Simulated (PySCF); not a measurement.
Several orderings of computed values.

Species are written as SMILES; each is one conformer at its optimised geometry, gas phase, non-relativistic unless stated; the electronic structure was computed with PySCF and density fitting.

The conformers computed, where there is a choice (atom-mapped SMILES and torsion angles):
- `[CH2:1]=[CH:2][CH2:3][AsH2:4]`: C1–C2–C3–As4 111°, H–As4–C3–C2 -169°, H–As4–C3–C2 -76°
- `[F:1][B:2]([F:3])[c:4]1[cH:5][cH:6][c:7]([Cl:8])[cH:9][cH:10]1`: F1–B2–C4–C5 0°

The conformers of `C[C@@H]1CC(=S)[C@H](F)[C@@H]1Cl` and `CO[SiH2]OCC(=O)O` aren't listed.

Question: Rank by smallest rotational constant, highest first (PBE0-D3(BJ)/def2-SVP).
A. `C=C=C=CC#N`
B. `[NH3]->[Cu][N]=C=S`
C. `N#Cc1c(F)cccc1`
D. `C=CC#CC#N`
E. `C(C=C)[AsH2]`
F. `N#Cc1ccc(F)cc1`

Answer: E (1.882 GHz), A (1.431 GHz), D (1.324 GHz), C (1.000 GHz), F (0.829 GHz), B (0.747 GHz).

Q: Give the two extremes of that set in cm⁻¹.

A: `[NH3]->[Cu][N]=C=S`: 0.0249 cm⁻¹; `C=CC[AsH2]`: 0.0628 cm⁻¹.

Question: Rank by lowest triplet excitation (Tamm–Dancoff), lowest first (TDA PBE0/def2-SVPD at PBE0-D3(BJ)/def2-SVP geometries).
A. `C=CC#CC#N`
B. `[F][Ga]([F])[F]`
C. `Br[SiH2]Br`
D. `N#Cc1cccc(F)c1`

Answer: A (2.98 eV), D (3.70 eV), C (5.95 eV), B (7.13 eV).

Question: Rank by HOMO energy, lowest first (wB97X-D/def2-SVPD at PBE0-D3(BJ)/def2-SVP geometries).
A. `C[C@@H]1CC(=S)[C@H](F)[C@@H]1Cl`
B. `[H][Si]([H])(C)c1ccccc1`
C. `[SiH2](OC)OCC(O)=O`
D. `FP(F)(F)(F)F`
E. `C=CC[AsH2]`
F. `B(F)(c1ccc(Cl)cc1)F`

Answer: D (-14.38 eV), C (-9.61 eV), F (-9.40 eV), B (-9.06 eV), E (-8.86 eV), A (-8.48 eV).

Q: Give the two extremes of that set in hartree.

A: `FP(F)(F)(F)F`: -0.529 Eh; `C[C@@H]1CC(=S)[C@H](F)[C@@H]1Cl`: -0.312 Eh.

Question: Rank by dipole moment, lowest first (PBE0/def2-SVPD at PBE0-D3(BJ)/def2-SVP geometries).
A. `[NH3]->[Cu][N]=C=S`
B. `C(#N)C#CC=C`
C. `N#Cc1ccc(F)cc1`
D. `N#Cc1cccc(F)c1`
E. `[F][Ga]([F])[F]`
F. `Br[SiH2]Br`

Answer: E (0.00 D), F (1.15 D), C (3.30 D), D (4.05 D), B (5.19 D), A (12.54 D).

Q: Give the two extremes of that set in atomic units.

A: `[F][Ga]([F])[F]`: 0.00 au; `[NH3]->[Cu][N]=C=S`: 4.93 au.

Question: Rank by electronic spatial extent ⟨r²⟩ about the centre of nuclear charge, lowest first (PBE0/def2-SVPD at PBE0-D3(BJ)/def2-SVP geometries).
A. `Br[SiH2]Br`
B. `[F][Ga]([F])[F]`
C. `N#Cc1ccc(F)cc1`
D. `[NH3]->[Cu][N]=C=S`

Answer: B (360 bohr²), A (1041 bohr²), C (1240 bohr²), D (1359 bohr²).

Q: By how much do the two ends of that ranking differ?

A: By 999 bohr², between `[NH3]->[Cu][N]=C=S` and `[F][Ga]([F])[F]`.

Question: Rank by static isotropic polarisability, lowest first (wB97X-D/def2-SVPD at PBE0-D3(BJ)/def2-SVP geometries).
A. `C[C@@H]1CC(=S)[C@H](F)[C@@H]1Cl`
B. `C[SiH2]C1=CC=CC=C1`
C. `CO[SiH2]OCC(=O)O`
D. `C=CC[AsH2]`
E. `FB(F)C1=CC=C(Cl)C=C1`
F. `C=C=C=CC#N`

Answer: D (72.2 au), C (77.0 au), F (78.6 au), E (96.3 au), A (103.0 au), B (107.9 au).

Q: By how much do the two ends of that ranking differ?

A: By 35.7 au, between `[H][Si]([H])(C)c1ccccc1` and `C=CC[AsH2]`.

wB97X-D is run here without its empirical dispersion term; that term would change no orbital, density or response property at a fixed geometry.

Wall time of the runs: PBE0-D3(BJ)/def2-SVP geometry optimisation (6 runs, 8 to 13 atoms), 14 to 72 s each; TDDFT PBE0/def2-SVPD (6 runs, 4 to 13 atoms), 6.1 s to 3.3 min each; TDDFT wB97X-D/def2-SVPD (7 runs, 6 to 18 atoms), 39 s to 3 min each. They ran on one thread of Arm Neoverse N1 or Arm Neoverse V2 (where recorded). The times give a sense of scale, and aren't a controlled comparison. Some hosts were shared with other jobs, which can slow a run.
